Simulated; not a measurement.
Question: Md46+, 55 electrons, occupied as [Kr] 4d10 4f9 (the NIST ground configuration). Calculated with a radial shooting solver on a logarithmic mesh with Libxc functionals: scalar-relativistic Kohn-Sham, exchange-only LDA, spin-unpolarised, spherical densities, point nucleus. Some entries of the table are withheld. Estimate them.

orbital  occ.  eigenvalue (eV)  <1/r> (bohr^-1)
1s          2        -148535.2            148.0
2s          2        -30374.66            34.89
2p          6        -24624.22            27.27
3s          2              (1)            12.74
3p          6        -7716.708            10.65
3d         10              (2)            9.757
4s          2              (3)              (4)
4p          6        -3222.149            4.956
4d         10        -2777.701            4.528
4f          9        -2355.965              (5)

Answer: 
(1) 3s eigenvalue (eV): -9282.003
(2) 3d eigenvalue (eV): -6574.908
(3) 4s eigenvalue (eV): -3752.825
(4) 4s <1/r> (bohr^-1): 5.755
(5) 4f <1/r> (bohr^-1): 4.234

Time and hardware: the calculation behind this took 0.13 s on one thread (processor not recorded).
